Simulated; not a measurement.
Gas-phase electronic energies from the program, PBE0-D4/def2-TZVP geometries. CCSD(T)/CBS adds triple-zeta CCSD(T) − MP2 to the extrapolated MP2 energy (def2 sets, frozen cores). Functionals use def2-TZVPP. One conformer a species, not always the lowest.

`O[CH]([AlH2])[SiH3]` + `OC(F)(F)F` → `O[C](F)(F)[AlH2]` + `OC(F)[SiH3]`  (formal exchange of groups at the Al–C bond)

```csv
level,ΔE (kJ/mol),difference from CCSD(T)/CBS
LDA (SPW92),46.7,7.8
PBE0-D4,45.3,6.4
ωB97X-V,35.6,-3.3
r2SCAN,44.0,5.1
CCSD/def2-SVP,49.3,10.4
CCSD(T)/def2-TZVPP,44.0,5.1
SCS-MP2/def2-QZVPP,38.5,-0.4
HF/CBS(def2),42.9,4.0
MP2/CBS(def2),42.8,3.9
CCSD/CBS(def2),38.6,-0.3
CCSD(T)/CBS,38.9,0
```

Largest T1 diagnostic among the species: 0.013.

From PBE to PBE0 (25 % exact exchange), in def2-TZVPP and without D4, ΔE moves by +12.0 kJ/mol. At CCSD(T), def2-SVP lies +11.5 kJ/mol from the extrapolated value and def2-TZVPP +5.1 kJ/mol. Leaving LDA and LC-ωPBE aside and taking each functional with its dispersion term where it has one, the values, not all of them listed here, spread over 34.7 kJ/mol, from BLYP-D4 to B97M-V. LDA lies +15.6 kJ/mol from PBE without D4.

CCSD(T)/CBS has its own doubt, a few kJ/mol and more with outer-core shells, so smaller differences from it don't rank the levels.

Wall times of runs on species here (6 to 11 atoms): BLYP-D4/def2-TZVPP single point (4 runs), 1.9 s to 2.4 min each; PBE0-D4/def2-TZVP vibrational analysis (4 runs), 60 s to 2.4 min each. They ran on 2 threads of Arm Neoverse V1 or Intel Xeon 6975P-C (where recorded). Some hosts were shared with other jobs. The program was a development build.
